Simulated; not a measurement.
Geometry (Å), basis def2-TZVP:
```xyz
3

C     -0.28476    -0.05639    -0.94041
O     -0.28001    -0.08389     0.33766
H      0.56695     0.21607     0.61247
```

Output of a run of the program:

```
Functional definition: B3LYP
integrals: 0.01 GiB planned
375 factors; their error is unknown
mean field: 0.12 GiB planned
mean field evaluation 1: about -3092.1865 eV, gradient 4.2e1 eV
mean field evaluation 2: about -3067.7287 eV, gradient 9.7e1 eV
mean field evaluation 4: about -3095.9101 eV, gradient 4.8e0 eV
mean field evaluation 8: about -3095.9614 eV, gradient 1.3e-1 eV
mean field evaluation 16: about -3095.9600 eV, gradient 3.1e-5 eV
mean field -3095.95995678 eV, -113.7744298947 hartree, gradient 3.1e-5 eV, S^2 0.000000; 1 other end points of the search recorded, 0 dependent functions left out
the calculation of the forces begins
reference -3095.96013824 eV, -113.7744365630 hartree; 8, 8 occupied and 60, 60 virtual orbitals, 375 factors
relax step   1: F+E_penalty+E_count = -3095.99471830 eV  Δ(F+E_penalty+E_count) = +0.000e0 eV  max|allowed force component| = 3.504e0 eV/Å  Δτ_max = 0.0000 Å  (42 SCF iters, accepted)
these checks for a lower state are left out or cut short: starts, cluster_reference, orbital_swaps, neighbouring_geometries, increment
integrals: 0.01 GiB planned
375 factors; their error is unknown
mean field: 0.12 GiB planned
mean field -3096.23445205 eV, -113.7845174096 hartree, gradient 1.1e-5 eV, S^2 0.000000; 0 other end points of the search recorded, 0 dependent functions left out
the calculation of the forces begins
reference -3096.23463800 eV, -113.7845242433 hartree; 8, 8 occupied and 60, 60 virtual orbitals, 375 factors
relax step   2: F+E_penalty+E_count = -3096.26916534 eV  Δ(F+E_penalty+E_count) = -2.744e-1 eV  max|allowed force component| = 1.551e0 eV/Å  Δτ_max = 0.0583 Å  (35 SCF iters, accepted)
these checks for a lower state are left out or cut short: starts, cluster_reference, orbital_swaps, neighbouring_geometries, increment
integrals: 0.01 GiB planned
375 factors; their error is unknown
mean field: 0.12 GiB planned
mean field evaluation 32: about -3096.2352 eV, gradient 6.7e0 eV
mean field -3096.39908416 eV, -113.7905675281 hartree, gradient 2.0e-5 eV, S^2 0.000000; 0 other end points of the search recorded, 0 dependent functions left out
the calculation of the forces begins
reference -3096.39927412 eV, -113.7905745092 hartree; 8, 8 occupied and 60, 60 virtual orbitals, 375 factors
relax step   3: F+E_penalty+E_count = -3096.43369113 eV  Δ(F+E_penalty+E_count) = -1.645e-1 eV  max|allowed force component| = 2.219e0 eV/Å  Δτ_max = 0.0925 Å  (37 SCF iters, accepted)
these checks for a lower state are left out or cut short: starts, cluster_reference, orbital_swaps, neighbouring_geometries, increment
integrals: 0.01 GiB planned
375 factors; their error is unknown
mean field: 0.12 GiB planned
mean field -3096.58722388 eV, -113.7974815355 hartree, gradient 2.0e-5 eV, S^2 0.000000; 0 other end points of the search recorded, 0 dependent functions left out
the calculation of the forces begins
reference -3096.58740835 eV, -113.7974883144 hartree; 8, 8 occupied and 60, 60 virtual orbitals, 375 factors
relax step   4: F+E_penalty+E_count = -3096.62265905 eV  Δ(F+E_penalty+E_count) = -1.890e-1 eV  max|allowed force component| = 3.508e0 eV/Å  Δτ_max = 0.0916 Å  (39 SCF iters, accepted)
these checks for a lower state are left out or cut short: starts, cluster_reference, orbital_swaps, neighbouring_geometries, increment
integrals: 0.01 GiB planned
375 factors; their error is unknown
mean field: 0.12 GiB planned
mean field -3097.00555389 eV, -113.8128548798 hartree, gradient 1.5e-5 eV, S^2 0.000000; 0 other end points of the search recorded, 0 dependent functions left out
the calculation of the forces begins
reference -3097.00574525 eV, -113.8128619122 hartree; 8, 8 occupied and 60, 60 virtual orbitals, 375 factors
relax step   5: F+E_penalty+E_count = -3097.05019617 eV  Δ(F+E_penalty+E_count) = -4.275e-1 eV  max|allowed force component| = 5.749e0 eV/Å  Δτ_max = 0.1565 Å  (36 SCF iters, accepted)
these checks for a lower state are left out or cut short: starts, cluster_reference, orbital_swaps, neighbouring_geometries, increment
integrals: 0.01 GiB planned
375 factors; their error is unknown
mean field: 0.12 GiB planned
[...]
mean field evaluation 64: about -3097.6428 eV, gradient 2.2e-3 eV
mean field -3097.64280015 eV, -113.8362732478 hartree, gradient 7.5e-6 eV, S^2 0.000000; 0 other end points of the search recorded, 0 dependent functions left out
the calculation of the forces begins
reference -3097.64299908 eV, -113.8362805584 hartree; 8, 8 occupied and 60, 60 virtual orbitals, 375 factors
relax step   6: F+E_penalty+E_count = -3097.68646072 eV  Δ(F+E_penalty+E_count) = -6.363e-1 eV  max|allowed force component| = 6.783e0 eV/Å  Δτ_max = 0.1934 Å  (38 SCF iters, accepted)
these checks for a lower state are left out or cut short: starts, cluster_reference, orbital_swaps, neighbouring_geometries, increment
integrals: 0.01 GiB planned
375 factors; their error is unknown
mean field: 0.11 GiB planned
mean field -3098.18439294 eV, -113.8561764156 hartree, gradient 5.6e-6 eV, S^2 0.000000; 0 other end points of the search recorded, 0 dependent functions left out
the calculation of the forces begins
reference -3098.18459535 eV, -113.8561838542 hartree; 8, 8 occupied and 60, 60 virtual orbitals, 375 factors
relax step   7: F+E_penalty+E_count = -3098.22547971 eV  Δ(F+E_penalty+E_count) = -5.390e-1 eV  max|allowed force component| = 5.910e0 eV/Å  Δτ_max = 0.1956 Å  (38 SCF iters, accepted)
these checks for a lower state are left out or cut short: starts, cluster_reference, orbital_swaps, neighbouring_geometries, increment
integrals: 0.01 GiB planned
375 factors; their error is unknown
mean field: 0.11 GiB planned
mean field -3098.62092336 eV, -113.8722186126 hartree, gradient 4.6e-6 eV, S^2 0.000000; 0 other end points of the search recorded, 0 dependent functions left out
the calculation of the forces begins
reference -3098.62112175 eV, -113.8722259034 hartree; 8, 8 occupied and 60, 60 virtual orbitals, 375 factors
relax step   8: F+E_penalty+E_count = -3098.65889811 eV  Δ(F+E_penalty+E_count) = -4.334e-1 eV  max|allowed force component| = 5.048e-1 eV/Å  Δτ_max = 0.2000 Å  (39 SCF iters, accepted)
these checks for a lower state are left out or cut short: starts, cluster_reference, orbital_swaps, neighbouring_geometries, increment
integrals: 0.01 GiB planned
375 factors; their error is unknown
mean field: 0.11 GiB planned
mean field -3098.69465154 eV, -113.8749280736 hartree, gradient 1.5e-5 eV, S^2 0.000000; 0 other end points of the search recorded, 0 dependent functions left out
the calculation of the forces begins
reference -3098.69485653 eV, -113.8749356067 hartree; 8, 8 occupied and 60, 60 virtual orbitals, 375 factors
relax step   9: F+E_penalty+E_count = -3098.72891850 eV  Δ(F+E_penalty+E_count) = -7.002e-2 eV  max|allowed force component| = 1.799e0 eV/Å  Δτ_max = 0.1935 Å  (33 SCF iters, accepted)
these checks for a lower state are left out or cut short: starts, cluster_reference, orbital_swaps, neighbouring_geometries, increment
integrals: 0.01 GiB planned
375 factors; their error is unknown
mean field: 0.11 GiB planned
mean field evaluation 96: about -3098.7491 eV, gradient 1.7e-1 eV
mean field -3098.74920155 eV, -113.8769327493 hartree, gradient 3.0e-5 eV, S^2 0.000000; 0 other end points of the search recorded, 0 dependent functions left out
the calculation of the forces begins
reference -3098.74941420 eV, -113.8769405640 hartree; 8, 8 occupied and 60, 60 virtual orbitals, 375 factors
relax step  10: F+E_penalty+E_count = -3098.78106694 eV  Δ(F+E_penalty+E_count) = -5.215e-2 eV  max|allowed force component| = 1.867e-1 eV/Å  Δτ_max = 0.1336 Å  (34 SCF iters, accepted)
these checks for a lower state are left out or cut short: starts, cluster_reference, orbital_swaps, neighbouring_geometries, increment
integrals: 0.01 GiB planned
375 factors; their error is unknown
mean field: 0.11 GiB planned
mean field -3098.76750305 eV, -113.8776053170 hartree, gradient 2.3e-5 eV, S^2 0.000000; 0 other end points of the search recorded, 0 dependent functions left out
the calculation of the forces begins
reference -3098.76771610 eV, -113.8776131465 hartree; 8, 8 occupied and 60, 60 virtual orbitals, 375 factors
relax step  11: F+E_penalty+E_count = -3098.79736052 eV  Δ(F+E_penalty+E_count) = -1.629e-2 eV  max|allowed force component| = 5.334e-2 eV/Å  Δτ_max = 0.1134 Å  (38 SCF iters, accepted)
these checks for a lower state are left out or cut short: starts, cluster_reference, orbital_swaps, neighbouring_geometries, increment
integrals: 0.01 GiB planned
375 factors; their error is unknown
mean field: 0.11 GiB planned
mean field -3098.77486888 eV, -113.8778760063 hartree, gradient 2.2e-5 eV, S^2 0.000000; 0 other end points of the search recorded, 0 dependent functions left out
the calculation of the forces begins
reference -3098.77508310 eV, -113.8778838786 hartree; 8, 8 occupied and 60, 60 virtual orbitals, 375 factors
relax step  12: F+E_penalty+E_count = -3098.80311079 eV  Δ(F+E_penalty+E_count) = -5.750e-3 eV  max|allowed force component| = 1.314e-1 eV/Å  Δτ_max = 0.0979 Å  (33 SCF iters, accepted)
these checks for a lower state are left out or cut short: starts, cluster_reference, orbital_swaps, neighbouring_geometries, increment
integrals: 0.01 GiB planned
375 factors; their error is unknown
mean field: 0.11 GiB planned
mean field evaluation 128: about -3098.7800 eV, gradient 2.4e-5 eV
mean field -3098.78003501 eV, -113.8780658581 hartree, gradient 2.4e-5 eV, S^2 0.000000; 0 other end points of the search recorded, 0 dependent functions left out
the calculation of the forces begins
reference -3098.78025215 eV, -113.8780738380 hartree; 8, 8 occupied and 60, 60 virtual orbitals, 375 factors
relax step  13: F+E_penalty+E_count = -3098.80670814 eV  Δ(F+E_penalty+E_count) = -3.597e-3 eV  max|allowed force component| = 1.418e-1 eV/Å  Δτ_max = 0.1094 Å  (35 SCF iters, accepted)
these checks for a lower state are left out or cut short: starts, cluster_reference, orbital_swaps, neighbouring_geometries, increment
integrals: 0.01 GiB planned
375 factors; their error is unknown
mean field: 0.11 GiB planned
mean field -3098.78256967 eV, -113.8781590050 hartree, gradient 6.2e-6 eV, S^2 0.000000; 0 other end points of the search recorded, 0 dependent functions left out
the calculation of the forces begins
reference -3098.78279078 eV, -113.8781671307 hartree; 8, 8 occupied and 60, 60 virtual orbitals, 375 factors
relax step  14: F+E_penalty+E_count = -3098.80821559 eV  Δ(F+E_penalty+E_count) = -1.507e-3 eV  max|allowed force component| = 3.479e-2 eV/Å  Δτ_max = 0.0853 Å  (34 SCF iters, accepted)
these checks for a lower state are left out or cut short: starts, cluster_reference, orbital_swaps, neighbouring_geometries, increment
integrals: 0.01 GiB planned
375 factors; their error is unknown
mean field: 0.11 GiB planned
mean field -3098.78327261 eV, -113.8781848376 hartree, gradient 2.2e-5 eV, S^2 0.000000; 0 other end points of the search recorded, 0 dependent functions left out
the calculation of the forces begins
reference -3098.78349515 eV, -113.8781930157 hartree; 8, 8 occupied and 60, 60 virtual orbitals, 375 factors
relax step  15: F+E_penalty+E_count = -3098.80844478 eV  Δ(F+E_penalty+E_count) = -2.292e-4 eV  max|allowed force component| = 8.345e-3 eV/Å  Δτ_max = 0.0447 Å  (32 SCF iters, accepted)
these checks for a lower state are left out or cut short: starts, cluster_reference, orbital_swaps, neighbouring_geometries, increment
integrals: 0.01 GiB planned
375 factors; their error is unknown
mean field: 0.11 GiB planned
mean field -3098.78336915 eV, -113.8781883855 hartree, gradient 1.1e-5 eV, S^2 0.000000; 0 other end points of the search recorded, 0 dependent functions left out
the calculation of the forces begins
reference -3098.78359162 eV, -113.8781965611 hartree; 8, 8 occupied and 60, 60 virtual orbitals, 375 factors
relax step  16: F+E_penalty+E_count = -3098.80845043 eV  Δ(F+E_penalty+E_count) = -5.650e-6 eV  max|allowed force component| = 4.070e-3 eV/Å  Δτ_max = 0.0085 Å  (26 SCF iters, accepted)
these checks for a lower state are left out or cut short: starts, cluster_reference, orbital_swaps, neighbouring_geometries, increment
integrals: 0.01 GiB planned
375 factors; their error is unknown
mean field: 0.11 GiB planned
mean field -3098.78337556 eV, -113.8781886211 hartree, gradient 1.4e-5 eV, S^2 0.000000; 0 other end points of the search recorded, 0 dependent functions left out
the calculation of the forces begins
reference -3098.78359805 eV, -113.8781967975 hartree; 8, 8 occupied and 60, 60 virtual orbitals, 375 factors
relax step  17: F+E_penalty+E_count = -3098.80845058 eV  Δ(F+E_penalty+E_count) = -1.477e-7 eV  max|allowed force component| = 9.338e-4 eV/Å  Δτ_max = 0.0006 Å  (25 SCF iters, accepted)
integrals: 0.01 GiB planned
375 factors; their error is unknown
mean field: 0.11 GiB planned
mean field evaluation 160: about -3098.7834 eV, gradient 1.4e-5 eV
mean field evaluation 192: about -3092.2653 eV, gradient 3.1e1 eV
mean field evaluation 224: about -3098.7819 eV, gradient 1.9e-1 eV
mean field -3098.78337556 eV, -113.8781886211 hartree, gradient 1.4e-5 eV, S^2 0.000000; 8 other end points of the search recorded, 0 dependent functions left out
the calculation of the forces begins
reference -3098.78359805 eV, -113.8781967975 hartree; 8, 8 occupied and 60, 60 virtual orbitals, 375 factors
Total energy: -3098.80867307 eV, -113.8791182873 hartree
Atom 0 at    -0.812065    -0.233571    -1.530077 Å, force     0.000024     0.000030    -0.000929 eV/Å
Atom 1 at    -0.854590    -0.274756    -0.400935 Å, force    -0.000013    -0.000026     0.000934 eV/Å
Atom 2 at     1.668837     0.584117     1.940734 Å, force    -0.000010    -0.000004    -0.000005 eV/Å
Dipole moment:    -1.968642    -0.662983    -2.135858 e Å
```

### Question
Write an input that produces this run.

### Answer
This is not unique; one that fits is 
Input:
```yaml
crystal:
  periodic: [false, false, false]
  atoms:
    - {symbol: C, position_ang: [-0.28475681, -0.05639019, -0.94040845]}
    - {symbol: O, position_ang: [-0.28000719, -0.08388568, 0.33765916]}
    - {symbol: H, position_ang: [0.56694596, 0.21606613, 0.61247188]}
basis:
  gaussian:
    orbitals: def2-TZVP
hamiltonian:
  xc: b3lyp
  dispersion: d3bj
total_charge: -1
relax: {f_tol: 0.002, max_steps: 150}
```
